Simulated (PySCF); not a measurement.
ITl, charge +1, doublet, geometry from GFN2-xTB (such geometries of metal compounds can be far from the true shape) (a state made from the parent by changing its charge; the spin is typed, not shown lowest) (core potentials on I, Tl).

Here is a job for PySCF.
```python
from pyscf import gto, scf, dft

mol = gto.Mole()
mol.atom = '''
    Tl   -0.00000000   -0.00000000   -1.39728021
    I     0.00000000    0.00000000    2.13546599
'''
mol.basis = 'def2-tzvp'
mol.ecp = {'I': 'def2-tzvp', 'Tl': 'def2-tzvp'}
mol.charge = 1
mol.spin = 1
mol.verbose = 4
mol.build()

mf = dft.UKS(mol)
mf.xc = 'b3lyp'
mf = mf.density_fit(auxbasis='def2-universal-jkfit')
mf.kernel()
```

Problem. Give the total energy at the level DF-B3LYP/def2-TZVP run with PySCF.

Solution. -470.1578 Eh

Problem. What is the computed nuclear repulsion energy (DF-B3LYP/def2-TZVP)?

Solution. 78.6408 Eh

Problem. Estimate the <S^2> that DF-B3LYP/def2-TZVP returns for this input.

Solution. 0.753

Problem. Predict the HOMO energy from DF-B3LYP/def2-TZVP.

Solution. -12.03 eV

Problem. Predict the number of basis functions from DF-B3LYP/def2-TZVP.

Solution. 100

These values belong to the state on which the SCF converged, which isn't shown to be the lowest.
